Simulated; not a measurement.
The numbers below are computed, except where a source is named.
The actinium ion Ac2+, 87 electrons, occupied as [Rn] 7p1 (not the ground configuration). Level of theory: non-relativistic Kohn-Sham, SCAN, spin-polarised, spherical densities, point nucleus; open shells are filled with parallel spins first (spin-orbit coupling, left out, can overturn this in heavy ions); meta-GGA in the generalised Kohn-Sham scheme; relativity is left out, which matters for an element this heavy (a radial shooting solver on a logarithmic mesh with Libxc functionals).

Radial electron density D(r) = 4 pi r^2 rho(r):

r (bohr),D(r) (e/bohr),spin D(r)
0.0007788,3.372,0.00000364
0.001081,6.158,0.00000668
0.001489,10.86,0.0000119
0.00205,18.64,0.0000210
0.002846,31.19,0.0000370
0.00392,48.91,0.0000641
0.005398,71.46,0.000114
0.007493,95.54,0.000218
0.01032,112.1,0.000448
0.01421,114.6,0.000959
0.01957,107.6,0.00195
0.02717,112.7,0.00334
0.03741,142.3,0.00384
0.05152,164.6,0.00181
0.07152,147.7,-0.000195
0.09849,142.5,0.00445
0.1356,158.3,0.00686
0.1883,117.9,-0.000388
0.2593,104.2,0.0110
0.3571,109.8,0.00766
0.4957,53.76,0.00712
0.6826,34.30,0.0328
0.9401,25.33,-0.00382
1.305,10.67,0.0615
1.797,6.865,0.0679
2.475,2.941,-0.0111
3.436,0.6062,0.195
4.731,0.3234,0.307
6.516,0.1111,0.111
9.045,0.007285,0.00728

D(r) has 4 maxima, at r = 0.0127, 0.0524, 0.131, 0.319 bohr, and minima at 0.0217, 0.0874, 0.232 bohr, inside which lie 1.91, 11.43, 30.70 electrons.

The calculation behind this took 0.42 s (wall time) on one thread of Arm Neoverse N1. The host was shared with other jobs.
